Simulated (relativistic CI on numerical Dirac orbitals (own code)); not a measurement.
**What each ingredient does to the levels of Ds CVIII**

Base calculation: Dirac-Coulomb-Breit CI, KLI orbitals optimised for each configuration, model QED (radiative potential, 1s self-energy scaled to tabulated hydrogen-like ionisation energies), unscaled Slater integrals.

Configuration list (outside the closed core 1s2): 2s, 2p, 3s, 3p, 3d, 4s, 4p, 4d, 4f, 5s, 5p, 5d, 5f, 5g, 6s, 6p, 6d. Levels of other configurations are missing.

Variants: (1) valence Slater integrals scaled by 0.9; (2) one mean potential for all configurations. Shifts of the energy above 2s ²S1/2, in eV, for the lowest level and the first level of each name with at least 55 % of one term (blank where a level changes its place among those of its configuration and J or its character, or is not in the variant):

| Level | Base | Δ(1) | Δ(2) |
| --- | --- | --- | --- |
| 2s ²S1/2 | 0.0 | 0.0 | 0.0 |
| 2p ²P°1/2 | 314.4 | 0.0 | +1.2 |
| 2p ²P°3/2 | 10881.6 | 0.0 | +0.7 |
| 3s ²S1/2 | 30367.8 | 0.0 | -0.7 |
| 3p ²P°1/2 | 30437.4 | 0.0 | -0.5 |
| 3p ²P°3/2 | 33598.7 | 0.0 | -0.5 |
| 3d ²D3/2 | 33603.4 | 0.0 | -1.0 |
| 3d ²D5/2 | 34286.6 | 0.0 | -1.0 |
| 4s ²S1/2 | 40455.3 | 0.0 | -0.9 |
| 4p ²P°1/2 | 40481.0 | 0.0 | -0.8 |
| 4p ²P°3/2 | 41787.8 | 0.0 | -0.8 |
| 4d ²D3/2 | 41790.3 | 0.0 | -1.1 |
| 4f ²F°5/2 | 42081.6 | 0.0 | -1.1 |
| 4d ²D5/2 | 42082.3 | 0.0 | -1.0 |
| 4f ²F°7/2 | 42217.0 | 0.0 | -1.1 |
| 5s ²S1/2 | 44916.5 | 0.0 | -1.0 |
| 5p ²P°1/2 | 44928.7 | 0.0 | -0.9 |
| 5p ²P°3/2 | 45584.7 | 0.0 | -0.9 |
| 5d ²D3/2 | 45586.0 | 0.0 | -1.1 |
| 5f ²F°5/2 | 45735.5 | 0.0 | -1.1 |
| 5d ²D5/2 | 45735.8 | 0.0 | -1.1 |
| 5g ²G7/2 | 45805.1 | 0.0 | -1.1 |

At this charge energies of transitions that change n are usually good to better than 1 %, and those within a shell (Δn = 0) to a few per cent.

Ionisation energy from the two ground configurations alone: base 52233.1 eV.

Time and hardware: 3 timed runs behind this needed 0.85 to 1 s of wall time each, on one thread (processor not recorded).
